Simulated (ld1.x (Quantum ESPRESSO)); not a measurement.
Cs (Z = 55): ultrasoft pseudisation with PBEsol, fully relativistic reference atom.

Input for ld1.x (Quantum ESPRESSO) 7.5:

```
&input
   title='Cs', zed=55., rel=2, dft='PBESOL', iswitch=3,
   config='[Xe] 5d0 6s1 6p0', rel_dist='average',
   nld=5, rlderiv=4.50, eminld=-2.0, emaxld=5.0, deld=0.02
 /
 &inputp
   pseudotype=3, tm=.true., lloc=-1, rcloc=3.10,
   nlcc=.false.,
   file_pseudopw='Cs.UPF', file_wfcaegen='ae.wfc', file_wfcncgen='nc.wfc', file_beta='beta', file_chi='chi', file_wfcusgen='us.wfc'
 /
6
6S  1  0   1.00   0.00  2.85  3.55  0.0
6S  1  0   0.00   5.20  2.85  3.55  0.0
6P  2  1   0.00   0.00  2.75  3.65  0.0
6P  2  1   0.00   2.45  2.75  3.65  0.0
5D  3  2   0.00   0.00  3.40  4.15  0.0
5D  3  2   0.00   3.95  3.40  4.15  0.0
 &test
   configts(1)='5d0 6s1 6p0'
 /
```

Command:

```bash
ld1.x < Cs.in > Cs.out
```

Output (shortened: banner, matrices, multipoles, cross overlaps and the repeated all-electron block are left out):

```
[... start of the log left out ...]
      Wfc-us  6P rcutus= 3.642  Estimated cut-off energy=     8.77 Ry

      Wfc   6P  rcut= 2.767  Using Troullier-Martins method
      Wfc-us  6P rcutus= 3.642  Estimated cut-off energy=     8.42 Ry

      Wfc   5D  rcut= 3.379  Using Troullier-Martins method
      Wfc-us  5D rcutus= 4.127  Estimated cut-off energy=     6.54 Ry

      Wfc   5D  rcut= 3.379  Using Troullier-Martins method
      Wfc-us  5D rcutus= 4.127  Estimated cut-off energy=     6.53 Ry

      Wfc   5D  rcut= 3.379  Using Troullier-Martins method
      Wfc-us  5D rcutus= 4.127  Estimated cut-off energy=    11.62 Ry

      Wfc   5D  rcut= 3.379  Using Troullier-Martins method
      Wfc-us  5D rcutus= 4.127  Estimated cut-off energy=    11.54 Ry

       Warning: n=1, l=0 expected 0 nodes, found 1
       Setting wfc to zero for this iteration
       (This warning will only be printed once per wavefunction)

       Zero norm: self consistency problem; state:  3 (l=  0, j=0.5)

     ------------------- End of pseudopotential generation -------------------

     Computing logarithmic derivative in   4.47692
       Zero norm: self consistency problem; state:  3 (l=  0, j=0.5)
       Zero norm: self consistency problem; state:  3 (l=  0, j=0.5)
       Zero norm: self consistency problem; state:  3 (l=  0, j=0.5)

 %%%%%%%%%%%%%%%%%%%%%%%%%%%%%%%%%%%%%%%%%%%%%%%%%%%%%%%%%%%%%%%%%%%%%%%%%%%%%%
     Error in routine run_pseudo (1):
     Errors in PS-KS equation
 %%%%%%%%%%%%%%%%%%%%%%%%%%%%%%%%%%%%%%%%%%%%%%%%%%%%%%%%%%%%%%%%%%%%%%%%%%%%%%

     stopping ...
```

The run stopped because the pseudo-atom solver did not find the valence states with the expected number of nodes, which is the usual sign of a ghost state.

The run took about 0.66 s on one core of a shared server CPU.
